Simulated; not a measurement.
Reactions of `C[N](C)[ZnH]`.

Gas-phase electronic energies from the program, PBE0-D4/def2-TZVP geometries. CBS: MP2 limit from def2 TZ/QZ plus the TZ coupled-cluster correction, frozen cores. This one scheme is used for every species. Functionals use def2-TZVPP. For Ga outer-core shells are correlated without core-valence functions, which leaves a few kJ/mol of doubt a bond. Scalar relativity is left out up to krypton. One conformer a species, not always the lowest.

```
                                                                       reaction  PBE-D4 (kcal/mol)  B2PLYP (kcal/mol)  PBE0-D4 (kcal/mol)  MP2/CBS(def2) (kcal/mol)  CCSD(T)/CBS(def2) (kcal/mol)
                                         `C[N](C)[ZnH]` + H₂ → `[ZnH2]` + `CNC`               -0.9               -2.0                -3.0                       2.1                          -0.6
`C[N](C)[ZnH]` + `[NH2][Ga]([NH2])[OH]` → `C[O][Ga]([NH2])[NH2]` + `C[NH][ZnH]`                7.7                7.1                 7.5                       9.0                           7.8
                   `C[N](C)[ZnH]` + `N[SiH](N)O` → `CO[SiH](N)N` + `C[NH][ZnH]`                6.8                6.1                 6.5                       7.7                           6.7
                       `C[N](C)[ZnH]` + `CC(=N)N` → `C/N=C(\C)N` + `C[NH][ZnH]`               -0.1               -0.1                -0.2                      -0.6                          -0.3
                                `C[N](C)[ZnH]` + `CBC` → `C[B](C)[ZnH]` + `CNC`                8.8               11.5                 8.9                      12.6                          10.8
                             `C[N](C)[ZnH]` + `CCBS` → `CC(C)BS` + `C[NH][ZnH]`               -5.3               -5.8                -5.9                      -7.6                          -7.0
```

Largest T1 diagnostic: 0.016, for `[ZnH2]`.

Wall times of runs on species here (2 to 14 atoms): PBE-D4/def2-TZVPP single point (15 runs), 0.1 to 16 s each on 2 to 4 threads, plus one NVIDIA H100 GPU for one of the runs; PBE0-D4/def2-TZVP vibrational analysis (13 runs), 0.15 s to 8.5 min each on 2 to 4 threads. They ran on various AMD EPYC, Arm Neoverse and Intel Xeon processors (where recorded). Some hosts and some GPUs were shared with other jobs. The program was a development build.
